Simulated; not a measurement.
Problem. These are the eigenvalues of the occupied orbitals of an atom or ion with whole-number occupations (eV). Calculated with a radial shooting solver on a logarithmic mesh with Libxc functionals: Dirac Kohn-Sham, BLYP, spin-unpolarised, spherical densities, finite nucleus; Fermi nuclear charge, rms radius of each element as measured or else 0.836 A^(1/3) + 0.57 fm.

| orbital | eigenvalue |
|---|---|
| 1s1/2 | -122102.5 |
| 2s1/2 | -23174.20 |
| 2p1/2 | -22398.28 |
| 2p3/2 | -18136.63 |
| 3s1/2 | -6057.356 |
| 3p1/2 | -5697.902 |
| 3p3/2 | -4710.356 |
| 3d3/2 | -4134.931 |
| 3d5/2 | -3936.930 |
| 4s1/2 | -1725.739 |
| 4p1/2 | -1561.493 |
| 4p3/2 | -1300.683 |
| 4d3/2 | -1037.654 |
| 4d5/2 | -989.9443 |
| 4f5/2 | -644.1667 |
| 4f7/2 | -631.4585 |
| 5s1/2 | -552.3715 |
| 5p1/2 | -486.6658 |
| 5p3/2 | -421.1501 |
| 5d3/2 | -322.6687 |
| 5d5/2 | -312.3106 |
| 6s1/2 | -236.2120 |
| 6p1/2 | -211.8228 |

Which element is it, and in what charge state? The configuration may be excited. Open shells, if any, fill j = l - 1/2 first.

Solution. Z = 94, plutonium, charge +13: Pu13+ in [Hg] 6p1. The list shows which subshells hold electrons but not how many an open one holds; the 1s level, -4487.2 hartree, gives Z - s = 94.7 by -(Z - s)^2/2, which with screening and relativity narrows Z to a few neighbours, and the depths of the outer levels then fix element, charge and occupations together.

Cost: the run behind this took 0.18 s of wall time on one thread (processor not recorded).
